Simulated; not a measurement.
Reactions of `C[S][AlH][GeH3]`.

Computed with an electronic-structure code on PBE0-D4/def2-TZVP structures; ΔE is electronic, products minus reactants. CCSD(T)/CBS adds triple-zeta CCSD(T) − MP2 to the extrapolated MP2 energy (def2 sets, frozen cores). This one scheme is used for every species. Functionals use def2-TZVPP. For Ge outer-core shells are correlated without core-valence functions, which leaves a few kJ/mol of doubt a bond. Scalar relativity is left out up to krypton. Each species was taken in one conformer, which may not be the lowest.

```json
{"reaction": "`C[S][AlH][GeH3]` + `CF` → `C[S][AlH][CH2]F` + GeH₄", "CCSD(T)/CBS(def2) (kJ/mol)": "57"}
{"reaction": "`C[S][AlH][GeH3]` + `BO` → `B[O][GeH3]` + `C[S][AlH2]`", "CCSD(T)/CBS(def2) (kJ/mol)": "13"}
{"reaction": "`C[S][AlH][GeH3]` + `N[SiH2]S` → `N[SiH2][S][GeH3]` + `C[S][AlH2]`", "CCSD(T)/CBS(def2) (kJ/mol)": "?"}
{"reaction": "`C[S][AlH][GeH3]` + `O[SiH](F)F` → `F[SiH](F)[O][GeH3]` + `C[S][AlH2]`", "CCSD(T)/CBS(def2) (kJ/mol)": "-5"}
{"reaction": "`C[S][AlH][GeH3]` + `C=[CH][AlH2]` → `C=[C]([AlH2])[GeH3]` + `C[S][AlH2]`", "CCSD(T)/CBS(def2) (kJ/mol)": "39"}
{"reaction": "`C[S][AlH][GeH3]` + CH₃OH → `C[O][GeH3]` + `C[S][AlH2]`", "CCSD(T)/CBS(def2) (kJ/mol)": "14"}
{"reaction": "`C[S][AlH][GeH3]` + SiH₄ → `[SiH3][AlH][GeH3]` + CH₃SH", "CCSD(T)/CBS(def2) (kJ/mol)": "114"}
{"reaction": "`C[S][AlH][GeH3]` + `BS` → `B[S][GeH3]` + `C[S][AlH2]`", "CCSD(T)/CBS(def2) (kJ/mol)": "?"}
{"reaction": "`C[S][AlH][GeH3]` + `CF` → `F[CH2][AlH][GeH3]` + CH₃SH", "CCSD(T)/CBS(def2) (kJ/mol)": "?"}
```

Question: Fill in the missing values. (Estimate.)

Answer: The calculation gave: `C[S][AlH][GeH3]` + `N[SiH2]S` → `N[SiH2][S][GeH3]` + `C[S][AlH2]`: -18.8 kJ/mol; `C[S][AlH][GeH3]` + `BS` → `B[S][GeH3]` + `C[S][AlH2]`: -5.8 kJ/mol; `C[S][AlH][GeH3]` + `CF` → `F[CH2][AlH][GeH3]` + CH₃SH: +143.2 kJ/mol.

Largest T1 diagnostic: 0.015, for `BS`.

Wall times of runs on species here (5 to 11 atoms): PBE0-D4/def2-TZVPP single point (21 runs), 0.35 to 13 s each on 2 to 4 threads; PBE0-D4/def2-TZVP relaxation (21 runs), 2 s to 3.9 min each on 2 to 4 threads; CCSD(T)/def2-TZVPP single point (21 runs), 1 s to 6.3 min each on 2 to 4 threads, plus one NVIDIA H100 GPU for one of the runs; PBE0-D4/def2-TZVP vibrational analysis (17 runs), 7.5 s to 7.1 min each on 2 to 4 threads. They ran on various AMD EPYC, Arm Neoverse and Intel Xeon processors (where recorded). Some hosts and some GPUs were shared, so the times are rough. The program was a development build.
